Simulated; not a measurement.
CH8InNO2 (SMILES N.[CH3][In]([OH])[OH]), singlet, geometry from GFN2-xTB (such geometries of metal compounds can be far from the true shape) (all electrons, no relativity); CASSCF(2,4)/STO-3G run with an electronic-structure code.

Input for the program:
Input:
```yaml
crystal:
  periodic: [false, false, false]
  atoms:
    - {symbol: In, position_ang: [0.05721883, 0.10326776, 0.17758645]}
    - {symbol: C, position_ang: [2.19233702, 0.62015916, 0.28775683]}
    - {symbol: H, position_ang: [2.74561861, -0.29956666, 0.42503442]}
    - {symbol: H, position_ang: [2.37200471, 1.28320293, 1.12795938]}
    - {symbol: H, position_ang: [2.49110071, 1.10453345, -0.63503100]}
    - {symbol: O, position_ang: [-0.74379638, -1.39456079, 1.17727297]}
    - {symbol: H, position_ang: [-1.61208988, -1.14920590, 1.49183292]}
    - {symbol: O, position_ang: [-1.39963392, 1.34714943, -0.34537828]}
    - {symbol: H, position_ang: [-1.20665497, 2.27380796, -0.23237805]}
    - {symbol: N, position_ang: [-0.30911279, -1.10630845, -1.85310510]}
    - {symbol: H, position_ang: [-1.22041341, -0.70004653, -2.04395808]}
    - {symbol: H, position_ang: [-0.45475052, -2.06025363, -1.53850538]}
    - {symbol: H, position_ang: [0.23867147, -1.11009690, -2.70665291]}
basis:
  gaussian:
    orbitals: STO-3G
hamiltonian:
  xc: hf
magnetization: {spin_polarized: false}
correlation: {active_space: {window: {electrons: 2, orbitals: 4}}}
```

Problem. What does the program print? Leave out banner, timings and long lists.

Solution. 
```
Functional definition: HF
762 factors; integrals over basis functions are off by at most 1.1e-4 eV
mean field evaluation 1: about -161261.0843 eV, gradient 3.3e1 eV
mean field evaluation 2: about -161261.2145 eV, gradient 3.3e1 eV
mean field evaluation 4: about -161265.4620 eV, gradient 1.7e0 eV
mean field evaluation 8: about -161265.4754 eV, gradient 5.8e-2 eV
mean field -161265.47540187 eV, -5926.3969113535 hartree, gradient 3.5e-6 eV, S^2 0.000000; 0 other end points of the search recorded, 0 dependent functions left out
reference -161265.47540187 eV, -5926.3969113535 hartree; 43, 43 occupied and 12, 12 virtual orbitals, 762 factors
state -161266.02901298 eV, -5926.4172561864 hartree
2 active orbitals were swapped for others, from the solution at -161265.85563685 eV, -5926.4108847312 hartree to that at -161266.02901298 eV, -5926.4172561864 hartree; typed "places" are swapped only where nearly empty or full, and so, without "given_window_search", are "orbital_numbers", "shells" and a window whose orbitals a file names under [Active]
the orbitals are reached from a further start. From the first start the search ends at -161265.84410589 eV, -5926.4104609763 hartree
Total energy: -161266.02901298 eV, -5926.4172561864 hartree
```
